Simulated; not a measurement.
Trend from Tl2+ to U2+: ionisation energy by Delta-SCF between NIST ground configurations, and size. All-electron calculation, Dirac Kohn-Sham, PBE, spin-unpolarised, spherical densities, finite nucleus; open shells are shared between the two j in proportion to 2j + 1; Fermi nuclear charge, rms radius of each element as measured or else 0.836 A^(1/3) + 0.57 fm. Program: a radial shooting solver on a logarithmic mesh with Libxc functionals.

Tl2+: configuration [Xe] 4f14 5d10 6s1; IE (eV) 30.127; NIST (eV) 29.852; kind exp.; -e(HOMO) (eV) 25.354 (6s1/2); r at 0.001 e/bohr^3 (bohr) 3.61
Pb2+: configuration [Hg]; IE (eV) 32.392; NIST (eV) 31.937; kind exp.; -e(HOMO) (eV) 27.419 (6s1/2); r at 0.001 e/bohr^3 (bohr) 3.68
Bi2+: configuration [Hg] 6p1; IE (eV) 23.565; NIST (eV) 25.571; kind exp.; -e(HOMO) (eV) 18.482 (6p3/2); r at 0.001 e/bohr^3 (bohr) 3.92
Po2+: configuration [Hg] 6p2; IE (eV) 25.752; NIST (eV) 27; kind semi-emp.; -e(HOMO) (eV) 20.296 (6p3/2); r at 0.001 e/bohr^3 (bohr) 4.02
At2+: configuration [Hg] 6p3; IE (eV) 27.897; NIST (eV) 26.58; kind semi-emp.; -e(HOMO) (eV) 22.053 (6p3/2); r at 0.001 e/bohr^3 (bohr) 4.04
Rn2+: configuration [Hg] 6p4; IE (eV) 30.009; NIST (eV) 29; kind semi-emp.; -e(HOMO) (eV) 23.766 (6p3/2); r at 0.001 e/bohr^3 (bohr) 4.02
Fr2+: configuration [Hg] 6p5; IE (eV) 32.098; NIST (eV) 34; kind semi-emp.; -e(HOMO) (eV) 25.444 (6p3/2); r at 0.001 e/bohr^3 (bohr) 3.98
Ra2+: configuration [Rn]; IE (eV) 34.175; NIST (eV) 31; kind theory; -e(HOMO) (eV) 27.097 (6p3/2); r at 0.001 e/bohr^3 (bohr) 3.93
Ac2+: configuration [Rn] 7s1; IE (eV) 17.490; NIST (eV) 17.44; kind semi-emp.; -e(HOMO) (eV) 14.631 (7s1/2); r at 0.001 e/bohr^3 (bohr) 4.54
Th2+: configuration [Rn] 5f1 6d1; IE (eV) 17.505; NIST (eV) 18.32; kind semi-emp.; -e(HOMO) (eV) 13.307 (5f7/2); r at 0.001 e/bohr^3 (bohr) 4.15
Pa2+: configuration [Rn] 5f2 6d1; IE (eV) 17.851; NIST (eV) 18.6; kind semi-emp.; -e(HOMO) (eV) 13.719 (6d5/2); r at 0.001 e/bohr^3 (bohr) 4.11
U2+: configuration [Rn] 5f4; IE (eV) 19.217; NIST (eV) 19.8; kind exp.; -e(HOMO) (eV) 12.922 (5f7/2); r at 0.001 e/bohr^3 (bohr) 3.86

Reference values: NIST Atomic Spectra Database (exp. = measured, semi-emp. = semi-empirical, theory = theoretical value adopted there). Spin polarisation and multiplet splitting are left out, so open shells lie too high by an amount that depends on their filling. Sharing an open shell by 2j + 1 raises it above the true ground level by a part of the spin-orbit splitting, which enters the differences from NIST.

Beside tabulated values, note that spin-unpolarised runs miss the spin-polarisation part of the exchange energy of open shells.

Cost: 24 timed runs behind this took 0.13 to 0.18 s of wall time each (median 0.15 s), on one thread (processor not recorded).
